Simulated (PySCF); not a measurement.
Structure problem from calculated spectra and properties.

Elements present: C, H and O. Monoisotopic mass: 148.0888 u.

| Item | Value |
| --- | --- |
| 13C NMR | chemical shifts (computed TMS as zero) by class: 149.1 (1 C), 137.8 (1 C), 123.9 (1 C), 121.2 (1 C), 110.2 (1 C), 99.2 (1 C), 53.3 (1 C), 37.2 (1 C), 32.9 (1 C), 29.2 (1 C) ppm [GIAO KT3/pcSseg-1] |
| 1H NMR | chemical shifts (computed TMS as zero) by class: 6.92 (1 H), 6.69 (1 H), 6.18 (1 H), 3.70 (3 H), 2.87 (2 H), 2.84 (2 H), 1.91 (2 H) ppm [GIAO KT3/pcSseg-1] |
| NMR, other nuclei | isotropic shieldings of nuclei other than C and H, by class: 220 (1 O) ppm [GIAO KT3/pcSseg-1] |
| Rotational structure | rotational constants A, B, C: 1.829, 0.973, 0.648 GHz [PBE0-D3(BJ)/def2-SVP] |
| Couplings | largest of the computed one-bond spin–spin couplings (means over like bonds): 13C–1H +166.1, 13C–1H +164.8, 13C–1H +163.9, 13C–1H +148.0 (×3), 13C–1H +137.0 (×2), 13C–1H +135.3 (×2), 13C–1H +135.2 (×2) Hz [B3LYP/pcJ-1, spin–dipole term left out] |
| Polarisability | 118.7 au [wB97X-D/def2-SVPD] |
| UV, first state | lowest singlet excitation: 5.19 eV (239 nm, f = 0.012) [TDDFT wB97X-D/def2-SVPD] |

Gas-phase values; electronic properties from PySCF, density fitting. Levels stand in brackets. NMR shifts are as computed; neighbouring signals can stand in another order in a measured spectrum. Isolated species at its PBE0-D3(BJ)/def2-SVP geometry (one conformer only). NMR classes are plain means over equivalent atoms (diastereotopic ones count apart unless rotation or inversion swaps them), as if these changed places fast.

Question: Which formula fits the mass and the elements?

Answer: C10H12O (calculated 148.0888). No other formula that holds each of these elements comes within 0.0003 u with a fitting electron parity and a possible valence count.

Question: What is the compound? Reason from the data.

Answer: Numbering: `[CH3:1][O:2][c:3]1[cH:4][cH:5][cH:6][c:7]2[c:8]1[CH2:9][CH2:10][CH2:11]2`. Its formula, C10H12O, gives 5 degrees of unsaturation: 2 rings and 3 π bonds in the structure found (Kekulé form). 10 carbons fall into 10 classes; from least to most shielded: aromatic carbon bearing oxygen [C3] (149.1 ppm), substituted aromatic carbon [C7] (137.8 ppm), substituted aromatic carbon [C8] (123.9 ppm), aromatic CH carbon [C5] (121.2 ppm), aromatic CH carbon [C6] (110.2 ppm), aromatic CH carbon [C4] (99.2 ppm), methoxy carbon [C1] (53.3 ppm), benzylic-type carbon [C11] (37.2 ppm), benzylic-type carbon [C9] (32.9 ppm), ring CH2 carbon [C10] (29.2 ppm). Hydrogen classes from least to most shielded: 1 H on an aromatic CH carbon, C5 (6.92 ppm), 1 H on an aromatic CH carbon, C6 (6.69 ppm), 1 H on an aromatic CH carbon, C4 (6.18 ppm), 3 H on a methoxy carbon, C1 (3.70 ppm), 2 H on a benzylic-type carbon, C11 (2.87 ppm), 2 H on a benzylic-type carbon, C9 (2.84 ppm), 2 H on a ring CH2 carbon, C10 (1.91 ppm). The other shieldings belong to: 220 ppm, aryl ether oxygen [O2]. The couplings run between: +166.1 Hz, aromatic CH carbon [C6] and its hydrogen; +164.8 Hz, aromatic CH carbon [C5] and its hydrogen; +163.9 Hz, aromatic CH carbon [C4] and its hydrogen; +148.0 Hz, methoxy carbon [C1] and its hydrogen (with 2 like pairs); +137.0 Hz, benzylic-type carbon [C9] and its hydrogen (with 1 like pair); +135.3 Hz, ring CH2 carbon [C10] and its hydrogen (with 1 like pair); +135.2 Hz, benzylic-type carbon [C11] and its hydrogen (with 1 like pair). The optimised geometry has point group C1 and is an asymmetric top. Structure: `c1cc2c(c(OC)c1)CCC2`. Computed isomers that give other values at the same levels: `COc1c(C)ccc2c1CC2` (rotational constant A: 1.493 GHz; this holds for the one conformer computed); `C=C(c1ccccc1)[C@H](C)O` (rotational constant A: 2.374 GHz; this holds for the one conformer computed); `CC(C)C(=O)c1ccccc1` (rotational constant A: 2.448 GHz; this holds for the one conformer computed). The assignments are read from this structure; whether some other isomer fits the data as well wasn't checked.

Wall times with 23 atoms in the input: KT3/pcSseg-1 NMR shielding, 32 s on 2 threads; TDDFT wB97X-D/def2-SVPD, 62 s on 2 threads; B3LYP/pcJ-1 indirect spin-spin coupling, 81 s on 2 threads; PBE0-D3(BJ)/def2-SVP geometry optimisation (4 runs), 1.8 to 3.8 min each on 1 to 2 threads. They ran on Intel Xeon 6975P-C or Intel Xeon Platinum 8488C (where recorded). This isn't a like-for-like benchmark. Some hosts were shared with other jobs.
